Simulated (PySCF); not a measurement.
What settings do to a single point of TlBr3

The sound run of TlBr3 (singlet) uses PySCF 2.14.0, RKS B3LYP, Tl def2-SVP with ECP60, Br def2-SVP; non-relativistic Hamiltonian with scalar-relativistic core potentials where named; density fitting; no spin-orbit coupling, grid (50, 194), threshold 1e-8 Eh and 55 cycles, at the relaxed geometry:

```xyz
4

Tl    0.0000    0.0000    0.0000
Br    2.5591    0.0000    0.0000
Br   -1.2795    2.2163    0.0000
Br   -1.2796   -2.2163    0.0000
```

There Tl1 has a Mulliken charge of 0.56 e and the dipole about the centre of mass is 0.00 D. Each run below changes one thing and starts from free metal ions and neutral atoms unless it says otherwise; with 55 cycles, smearing, a level shift and second-order steps follow where DIIS fails, and their cycles count. Energy shifts count from the sound run.

| change | outcome | cycles | energy shift (eV) | largest force component (eV/Å) | charge on Tl1 (e) | dipole about the centre of mass (D) |
| --- | --- | --- | --- | --- | --- | --- |
| spin (2S) set to 3, limit 59 cycles | refused | – | – | – | – | – |
| threshold 0.0001 | converged | 6 | 0.0000 | 0.02 | 0.56 | 0.00 |
| grid (99, 590) | converged | 8 | -0.0153 | 0.01 | 0.56 | 0.00 |
| start from the bare core Hamiltonian, limit 92 cycles | converged | 19 | 0.0000 | 0.02 | 0.56 | 0.00 |

**Question.** How does the run with this change end: all coordinates × 1.05?

**Answer.** outcome converged, cycles 8, energy shift (eV) 0.20, largest force component (eV/Å) 0.94, charge on Tl1 (e) 0.58, dipole about the centre of mass (D) 0.00.

Forces carry noise of the integration grid, about 0.01 to 0.03 eV/Å.

Timing: 6 of the runs behind this (PySCF; inputs of 4 atoms) took 6.9 to 21 s of wall time each (median 10 s), on 2 threads of Arm Neoverse V1. The hosts were shared with other jobs.
